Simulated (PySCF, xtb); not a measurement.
In(H)2(F)(AsH3) (AsFH5In), SMILES [AsH3].[F][InH2] (of its parts, which are bonded in the computed structure), neutral, multiplicity 1.

GFN2-xTB run with xtb at its own geometry gives an orbital gap of 5.22 eV and a dipole moment of 3.32 D.

Coordinates come from a B3LYP-D3(BJ)/def2-SVP optimisation. The structure was generated by enumeration; whether it is a known compound was not checked. The def2 effective core potentials stand for the cores of In; spin–orbit coupling is left out.

Task: What does PBE/def2-TZVPD in PySCF give? (The exact figures need the calculation; the answer reports its results.)

Result: gap 5.19 eV (levels -6.92 and -1.74 eV), dipole 2.97 D.
